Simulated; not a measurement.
Question: The table gives one normalised radial function P(r) = r R(r) (large component) of Pu in [Rn] 5f6 7s2 (r in bohr). Method: Dirac Kohn-Sham, PBE, spin-unpolarised, spherical densities, finite nucleus; open shells fill j = l - 1/2 first; Fermi nuclear charge, rms radius 5.8948 fm; computed with a radial shooting solver on a logarithmic mesh with Libxc functionals.

r,P
0.002817,0.1197
0.004625,0.1333
0.007656,0.1159
0.01257,0.0404
0.02065,-0.0964
0.03418,-0.1989
0.05612,-0.0562
0.0929,0.2587
0.1526,0.0391
0.2505,-0.3851
0.4147,0.3426
0.681,0.2411
1.127,-0.9386
1.851,-0.6784
3.04,-0.1129
5.032,-0.0034
8.263,0.0000
13.57,0.0000

Which n and l does it have? It may be an empty orbital.

Answer: n = 6, l = 0: the number of nodes gives n - l - 1 = 5, the rise at small r points to l (this Dirac orbital starts outside the nucleus as r^gamma with gamma = sqrt((l + 1)^2 - (Z/c)^2) = 0.73; the j = 1/2 orbital of l + 1 starts with the same power, but with a smaller coefficient, and then steepens), and the extent must fit the shell. The curve is that of 6s1/2. 6s1/2: eigenvalue -48.318 eV, 5 radial nodes at r = 0.0148, 0.0613, 0.158, 0.346, 0.749 bohr, <r> = 1.42 bohr, 90 % of the charge inside 2.03 bohr.

The calculation behind this needed 0.21 s of wall time on one thread of Arm Neoverse V2. The host was shared with other jobs.
